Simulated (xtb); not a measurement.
xtb input (GFN2-xTB):

```bash
xtb mol.xyz --gfn 2 --ohess tight --chrg 0 --uhf 1
```
mol.xyz:
```
13

C     -0.09152151    -2.31537375     0.44801820
Si     0.66615435    -0.95951043    -0.67005664
C      2.33289768    -0.35729347     0.02970148
Si    -0.76309681     0.88016866    -0.85269610
Cl    -1.07054229     1.58411579     1.07010811
H      0.57655111    -3.12614620     0.53570056
H     -0.25108467    -1.92876958     1.40209062
H     -0.99046176    -2.72337553     0.02390975
H      0.86492171    -1.53325617    -2.04388422
H      2.81132727     0.35700534    -0.61581340
H      2.18676499     0.06194169     1.01793298
H      3.00800073    -1.23112819     0.19473767
H     -2.15974424     0.53746376    -1.34513668
```

Output:

```
           -------------------------------------------------
          |                Calculation Setup                |
           -------------------------------------------------

           -------------------------------------------------
          |                 G F N 2 - x T B                 |
           -------------------------------------------------

        Reference                      10.1021/acs.jctc.8b01176
      * Hamiltonian:
        H0-scaling (s, p, d)           1.850000    2.230000    2.230000
        zeta-weighting                 0.500000
      * Dispersion:
        s8                             2.700000
        a1                             0.520000
        a2                             5.000000
        s9                             5.000000
      * Repulsion:
        kExp                           1.500000    1.000000
        rExp                           1.000000
      * Coulomb:
        alpha                          2.000000
        third order                    shell-resolved
        anisotropic                    true
        a3                             3.000000
        a5                             4.000000
        cn-shift                       1.200000
        cn-exp                         4.000000
        max-rad                        5.000000

          ...................................................
          :                      SETUP                      :
          :.................................................:
          :  # basis functions                  46          :
          :  # atomic orbitals                  43          :
          :  # shells                           21          :
          :  # electrons                        31          :
          :  max. iterations                   250          :
          :  Hamiltonian                  GFN2-xTB          :
          :  restarted?                      false          :
          :  GBSA solvation                  false          :
          :  PC potential                    false          :
          :  electronic temp.          300.0000000     K    :
          :  accuracy                    1.0000000          :
          :  -> integral cutoff          0.2500000E+02      :
          :  -> integral neglect         0.1000000E-07      :
          :  -> SCF convergence          0.1000000E-05 Eh   :
          :  -> wf. convergence          0.1000000E-03 e    :
          :  Broyden damping             0.4000000          :
          :  net charge                          0          :
          :  unpaired electrons                  1          :
          ...................................................

 iter      E             dE          RMSdq      gap      omega  full diag
   1    -16.4249943 -0.164250E+02  0.536E+00    2.46       0.0  T
   2    -16.4877622 -0.627678E-01  0.278E+00    2.30       1.0  T
   3    -16.4895606 -0.179846E-02  0.198E+00    2.52       1.0  T
   4    -16.4996138 -0.100531E-01  0.997E-01    2.47       1.0  T
   5    -16.5006329 -0.101917E-02  0.393E-01    2.54       1.0  T
   6    -16.5006731 -0.401779E-04  0.261E-01    2.51       1.0  T
[...]
   1 H    6 C           6     1.0866111     1.0874316     1.0855965
   1 H   14 Si          2     1.4724008     1.4751238     1.4696777
   6 C   14 Si          2     1.9085879     1.9124148     1.9047611
  14 Si  14 Si          1     2.3033904     2.3033904     2.3033904
  14 Si  17 Cl          1     2.0558860     2.0558860     2.0558860

           -------------------------------------------------
          |               Frequency Printout                |
           -------------------------------------------------
 projected vibrational frequencies (cm⁻¹)
eigval :       -0.00    -0.00     0.00     0.00     0.00     0.00
eigval :        9.58    69.08   110.70   116.61   123.09   175.04
eigval :      201.33   378.71   389.39   501.71   590.02   614.96
eigval :      631.66   688.04   739.71   790.27   825.18   835.33
eigval :      842.74  1365.38  1375.60  1480.54  1486.47  1489.83
eigval :     1493.33  2140.53  2161.43  3020.64  3025.85  3034.31
eigval :     3034.74  3037.29  3045.10
 reduced masses (amu)
   1: 23.52   2: 20.38   3: 25.62   4: 23.53   5: 23.06   6: 21.09   7: 19.01   8: 22.15
   9:  1.54  10: 12.75  11:  4.55  12: 13.84  13: 19.48  14:  5.21  15: 27.40  16: 26.95
  17:  2.05  18:  1.52  19:  3.15  20: 14.20  21: 12.46  22:  4.41  23:  6.29  24:  5.64
  25:  4.82  26:  2.98  27:  2.99  28:  1.60  29:  1.61  30:  1.59  31:  1.59  32:  1.85
  33:  1.91  34:  1.79  35:  1.77  36:  1.90  37:  1.62  38:  1.69  39:  1.60
 IR intensities (km·mol⁻¹)
Molecule has no symmetry elements
It seems to be the C1 point group
   1:  0.29   2:  0.20   3:  0.13   4:  0.08   5:  0.11   6:  0.03   7:  0.61   8:  0.90
   9:  0.05  10:  2.22  11:  0.30  12:  6.49  13:  3.75  14:  8.11  15: 45.82  16: 37.00
  17:247.95  18: 73.77  19:111.17  20: 27.95  21: 23.20  22: 18.66  23:124.71  24:149.16
  25:225.34  26:  9.18  27:  8.00  28:  1.21  29:  0.20  30:  1.28  31:  0.58  32:355.86
  33:341.13  34: 16.07  35: 21.69  36: 41.24  37: 26.08  38: 28.18  39: 15.16
 Raman intensities (Ä⁴*amu⁻¹)
   1:  0.00   2:  0.00   3:  0.00   4:  0.00   5:  0.00   6:  0.00   7:  0.00   8:  0.00
   9:  0.00  10:  0.00  11:  0.00  12:  0.00  13:  0.00  14:  0.00  15:  0.00  16:  0.00
  17:  0.00  18:  0.00  19:  0.00  20:  0.00  21:  0.00  22:  0.00  23:  0.00  24:  0.00
  25:  0.00  26:  0.00  27:  0.00  28:  0.00  29:  0.00  30:  0.00  31:  0.00  32:  0.00
  33:  0.00  34:  0.00  35:  0.00  36:  0.00  37:  0.00  38:  0.00  39:  0.00
 output can be read by thermo (or use thermo option).
 writing <g98.out> molden fake output.
 recommended (thermochemical) frequency scaling factor: 1.0
           -------------------------------------------------
          |             Thermodynamic Functions             |
           -------------------------------------------------

c1  symmetry found (for desy threshold:  0.10E+00) used in thermo

          ...................................................
          :                      SETUP                      :
          :.................................................:
          :  # frequencies                          33      :
          :  # imaginary freq.                       0      :
          :  linear?                             false      :
          :  only rotor calc.                    false      :
          :  symmetry                               c1      :
          :  rotational number                       1      :
          :  scaling factor                  1.0000000      :
          :  rotor cutoff                   50.0000000 cm⁻¹ :
          :  imag. cutoff                  -20.0000000 cm⁻¹ :
          :.................................................:

    mode    ω/cm⁻¹     T·S(HO)/kcal·mol⁻¹    T·S(FR)/kcal·mol⁻¹   T·S(vib)
   ------------------------------------------------------------------------
       1      9.58    -2.41388 (  0.13%)    -1.54445 ( 99.87%)    -1.54562
       2     69.08    -1.24608 ( 78.47%)    -0.96057 ( 21.53%)    -1.18460
       3    110.70    -0.97094 ( 96.00%)    -0.82095 (  4.00%)    -0.96495
       4    116.61    -0.94092 ( 96.73%)    -0.80557 (  3.27%)    -0.93650
       5    123.09    -0.90972 ( 97.35%)    -0.78954 (  2.65%)    -0.90654
       6    175.04    -0.70979 ( 99.34%)    -0.68527 (  0.66%)    -0.70963
       7    201.33    -0.63236 ( 99.62%)    -0.64384 (  0.38%)    -0.63240
   ------------------------------------------------------------------------

   temp. (K)  partition function   enthalpy   heat capacity  entropy
                                   cal/mol     cal/K/mol   cal/K/mol   J/K/mol
 298.15  VIB  0.580E+04             4306.432     24.065     28.502
         ROT  0.391E+06              888.752      2.981     28.567
         INT  0.227E+10             5195.184     27.046     57.069
         TR   0.133E+28             1481.254      4.968     40.334
         TOT                        6676.4384    32.0143    97.4031   407.5344

       T/K    H(0)-H(T)+PV         H(T)/Eh          T*S/Eh         G(T)/Eh
   ------------------------------------------------------------------------
    298.15    0.106396E-01    0.101366E+00    0.462793E-01    0.550864E-01
   ------------------------------------------------------------------------

         :::::::::::::::::::::::::::::::::::::::::::::::::::::
         ::                  THERMODYNAMIC                  ::
         :::::::::::::::::::::::::::::::::::::::::::::::::::::
         :: total free energy         -16.289875677576 Eh   ::
         ::.................................................::
         :: total energy              -16.344962105106 Eh   ::
         :: zero point energy           0.090726186309 Eh   ::
Note: The following floating-point exceptions are signalling: IEEE_UNDERFLOW_FLAG IEEE_DENORMAL
normal termination of xtb
         :: G(RRHO) w/o ZPVE           -0.035639758779 Eh   ::
         :: G(RRHO) contrib.            0.055086427530 Eh   ::
         :::::::::::::::::::::::::::::::::::::::::::::::::::::

optimized geometry written to: xtbopt.xyz

           -------------------------------------------------
          | TOTAL ENERGY              -16.344962105106 Eh   |
          | TOTAL ENTHALPY            -16.243596337040 Eh   |
          | TOTAL FREE ENERGY         -16.289875677576 Eh   |
          | GRADIENT NORM               0.000164291235 Eh/α |
          | HOMO-LUMO GAP               2.374313554993 eV   |
           -------------------------------------------------

------------------------------------------------------------------------
------------------------------------------------------------------------
 total:
 SCF:
 ANC optimizer:
 analytical hessian:
```
